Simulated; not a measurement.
`N[CH]([AlH2])[SiH3]` and `NC([SiH3])N[SiH3]` differ in one atom or group.

PBE0-D4/def2-TZVP geometries, multiplicity 1. Each molecule was computed in one conformer, which needn't be the lowest.

| property | `N[CH]([AlH2])[SiH3]` |
| --- | --- |
| LUMO energy (PBE/def2-TZVPP) / eV | -2.23 |
| HOMO energy (ωB97M-V/def2-TZVPP) / eV | -9.29 |
| HOMO–LUMO gap (ωB97M-V/def2-TZVPP) / eV | 9.41 |
| HOMO energy (B3LYP/def2-TZVPP) / eV | -6.70 |
| size of the dipole moment (PBE/def2-TZVPP) / D | 1.87 |
| LUMO energy (PBE0/def2-TZVPP) / eV | -1.46 |

(1) Give the same properties after the change, and the shifts. (Estimate.)

## Answers

(1) The program gave:
```tsv
property	`NC([SiH3])N[SiH3]`	shift
LUMO energy (PBE/def2-TZVPP) / eV	-0.70	1.53
HOMO energy (ωB97M-V/def2-TZVPP) / eV	-8.86	0.43
HOMO–LUMO gap (ωB97M-V/def2-TZVPP) / eV	10.60	1.19
HOMO energy (B3LYP/def2-TZVPP) / eV	-6.37	0.33
size of the dipole moment (PBE/def2-TZVPP) / D	1.19	-0.68
LUMO energy (PBE0/def2-TZVPP) / eV	0.14	1.60
```

With PBE0 the HOMO rises by 0.35 eV and the LUMO rises by 1.60 eV, so the gap widens by about 1.25 eV. PBE moves the HOMO by 0.23 eV and ωB97M-V by 0.43 eV. Dipoles are sizes alone; their direction can turn.

B3LYP here is the variant with VWN-RPA as its local correlation; programs differ in this.

Positive LUMOs are unbound, so they and the gaps depend on the basis.

Wall times of runs on species here (12 to 15 atoms): PBE0-D4/def2-TZVPP single point (2 runs), 3.2 to 8 s each on 2 to 4 threads, plus one NVIDIA H100 GPU for one of the runs; PBE0-D4/def2-TZVP relaxation (2 runs), 25 to 45 s each on 2 to 4 threads, plus one NVIDIA H100 GPU for one of the runs. They ran on AMD EPYC 7R13 or Arm Neoverse V1. The hosts and some GPUs were shared with other jobs. The program was a development build.
